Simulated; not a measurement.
# Molecular dynamics of CH$_{6}$SZn

input.yaml

```yaml
crystal:
  periodic: [false, false, false]
  atoms:
    - { symbol: Zn, position_ang: [0.132189, -0.208547, 0.325888] }
    - { symbol: H, position_ang: [0.8235, -0.174052, 1.926761] }
    - { symbol: C, position_ang: [0.107198, -0.987938, -1.464852] }
    - { symbol: H, position_ang: [0.061946, 0.609772, 2.013752] }
    - { symbol: S, position_ang: [-1.162867, 1.625313, 1.518589] }
    - { symbol: H, position_ang: [-0.884564, -1.424085, -1.665722] }
    - { symbol: H, position_ang: [0.295895, -0.206233, -2.217781] }
    - { symbol: H, position_ang: [0.867272, -1.776081, -1.573213] }
    - { symbol: H, position_ang: [-0.240571, 2.541852, 1.136479] }
basis:
  gaussian: { orbitals: def2-SVP }
hamiltonian:
  xc: b3lyp
  dispersion: d4
md:
  timestep: 0.5
  n_steps: 200
  ensemble: nve
  temperature: 100.0
  initial_velocities: maxwell_boltzmann
  seed: 11956
```

Command:

```bash
$ dft run input.yaml --threads 2 --pin off --max-ram 3072MiB --backend cpu --events-out ev --progress --plain --runs-dir out
```

It starts at the highest image of a converged band, a first-order saddle point between two minima.

Output, in part (step lines, the closing report, with atoms numbered from 0):

```
md step     0: t =     0.00 fs  T =   100.0 K  F+E_penalty+E_count = -60379.88512736 eV  E_kin = 0.090482 eV  conserved = -60379.79464536 eV  (26 SCF iters)
[... lines left out ...]
Total energy: -60380.46331474 eV, -2218.9410994688 hartree
Atom 0 at     0.456765    -0.577944     0.315456 Å, force    -0.480030     0.264947    -0.724520 eV/Å
Atom 1 at     1.191212    -0.803432     1.615749 Å, force     0.241202    -0.044269     0.520772 eV/Å
Atom 2 at    -0.371864    -0.464997    -1.480404 Å, force     0.334109    -0.165004     0.756339 eV/Å
Atom 3 at    -0.914978     1.868436     2.710154 Å, force    -0.075394     0.010824    -0.087339 eV/Å
Atom 4 at    -1.551667     2.077837     1.529889 Å, force     0.019826    -0.297695     0.151989 eV/Å
Atom 5 at    -1.363687    -0.950771    -1.476315 Å, force     0.120719     0.100635    -0.230468 eV/Å
Atom 6 at    -0.425319     0.550172    -1.868325 Å, force    -0.345943     0.525183     0.061156 eV/Å
Atom 7 at     0.316134    -0.964331    -2.162195 Å, force     0.053766    -0.566840    -0.367520 eV/Å
Atom 8 at    -0.857906     3.206650     1.303762 Å, force     0.131744     0.172219    -0.080409 eV/Å
Dipole moment:     0.069668     0.274279     0.163365 e Å
```

The steps, from the saved trajectory:

| time (fs) | T (K) | potential energy less start (eV) | conserved less start (meV/atom) |
| --- | --- | --- | --- |
| 0.0 | 100 | 0.000 | 0.00 |
| 3.0 | 51 | 0.045 | 0.05 |
| 6.0 | 27 | 0.066 | 0.04 |
| 9.0 | 53 | 0.043 | 0.04 |
| 12.0 | 114 | -0.012 | 0.02 |
| 15.0 | 145 | -0.040 | 0.03 |
| 18.0 | 173 | -0.066 | 0.01 |
| 21.0 | 195 | -0.085 | 0.07 |
| 24.0 | 366 | -0.241 | -0.05 |
| 27.0 | 333 | -0.210 | 0.03 |
| 30.0 | 364 | -0.239 | 0.04 |
| 33.0 | 437 | -0.305 | -0.02 |
| 36.0 | 486 | -0.350 | -0.03 |
| 39.0 | 452 | -0.318 | 0.02 |
| 42.0 | 433 | -0.301 | 0.06 |
| 45.0 | 570 | -0.426 | -0.07 |
| 48.0 | 517 | -0.377 | 0.03 |
| 51.0 | 503 | -0.365 | 0.01 |
| 54.0 | 482 | -0.345 | 0.06 |
| 57.0 | 626 | -0.477 | -0.09 |
| 60.0 | 505 | -0.366 | 0.09 |
| 63.0 | 568 | -0.424 | -0.04 |
| 66.0 | 527 | -0.386 | 0.06 |
| 69.0 | 650 | -0.498 | -0.07 |
| 72.0 | 566 | -0.420 | 0.10 |
| 75.0 | 675 | -0.521 | -0.07 |
| 78.0 | 593 | -0.445 | 0.08 |
| 81.0 | 730 | -0.571 | -0.05 |
| 84.0 | 692 | -0.535 | 0.07 |
| 87.0 | 748 | -0.587 | -0.07 |
| 90.0 | 671 | -0.516 | 0.07 |
| 93.0 | 764 | -0.601 | -0.02 |
| 96.0 | 710 | -0.552 | 0.03 |
| 99.0 | 716 | -0.557 | -0.04 |

The run went to its last step. The conserved energy stayed within 0.11 meV per atom of its start (net change -0.065 meV per atom), so the integration is sound. The kinetic energy rose, since the run started high on the potential surface and went downhill. It ends in pieces (CH4Zn + H2S), so much of that is their flight and rotation, not heat. A run of 0.1 ps of so small a system gives no equilibrium averages. The orbitals stay closed-shell, which can raise the energy where a bond breaks towards radicals; this wasn't checked here.

Between its relaxed ends the band would form Zn1–S5, H2–H4 and break Zn1–H2, H4–S5. These pairs go: Zn1–S5 2.54 → 3.54 Å, H2–H4 1.10 → 3.57 Å, Zn1–H2 1.74 → 1.51 Å, H4–S5 1.67 → 1.36 Å. In the last frame they stand as before the step (other bonds may differ from the relaxed reactants and products). Also parted: Zn1–H4 1.88 → 3.69 Å. It ends as CH4Zn + H2S. Pairs count as bonded within 1.25 times the sum of covalent radii (0.12 Å more for H–H).

Last frame:

```xyz
9
Properties=species:S:1:pos:R:3
Zn 0.457 -0.578 0.316
H 1.191 -0.803 1.616
C -0.372 -0.465 -1.480
H -0.915 1.868 2.710
S -1.552 2.078 1.530
H -1.364 -0.951 -1.476
H -0.425 0.550 -1.868
H 0.316 -0.964 -2.162
H -0.858 3.207 1.304
```

Run time: 3 min on 2 threads of AMD EPYC 9R45 96-Core Processor (Zen 5), with other jobs on the host, peak memory 0.21 GiB.
